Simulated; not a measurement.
The numbers below are computed, except where a source is named.
Ac, configuration [Rn] 6d3 (not the ground configuration). Code: a radial shooting solver on a logarithmic mesh with Libxc functionals. Model: Dirac Kohn-Sham, PBE, spin-unpolarised, spherical densities, finite nucleus; open shells fill j = l - 1/2 first; Fermi nuclear charge, rms radius 5.6697 fm.

Normalised radial functions P(r) = r R(r) (large component), r in bohr:

r,6s1/2
0.002419,0.0950
0.002839,0.1020
0.003332,0.1085
0.00391,0.1140
0.004625,0.1181
0.005428,0.1196
0.00637,0.1180
0.007475,0.1125
0.008842,0.1012
0.01038,0.0844
0.01218,0.0610
0.01429,0.0306
0.01677,-0.0064
0.01984,-0.0505
0.02328,-0.0944
0.02732,-0.1353
0.03206,-0.1667
0.03762,-0.1807
0.0445,-0.1682
0.05222,-0.1247
0.06129,-0.0501
0.07192,0.0474
0.0844,0.1495
0.09984,0.2315
0.1172,0.2538
0.1375,0.1988
0.1613,0.0661
0.1893,-0.1133
0.224,-0.2848
0.2628,-0.3569
0.3084,-0.2882
0.362,-0.0811
0.4248,0.1978
0.5025,0.4458
0.5897,0.5250
0.692,0.3927
0.812,0.0745
0.9529,-0.3297
1.127,-0.7061
1.323,-0.9150
1.552,-0.9423
1.822,-0.8174
2.155,-0.5980
2.529,-0.3822
2.968,-0.2105
3.483,-0.0991
4.087,-0.0393
4.835,-0.0121
5.673,-0.0032
6.658,-0.0006
7.813,-0.0001
9.169,0.0000
10.85,0.0000
12.73,0.0000
14.94,0.0000

6s1/2: eigenvalue -38.470 eV, 5 radial nodes at r = 0.0163, 0.0667, 0.172, 0.380, 0.837 bohr, <r> = 1.61 bohr, 90 % of the charge inside 2.29 bohr.

Run time: the calculation behind this took 0.25 s of wall time on one thread (processor not recorded).
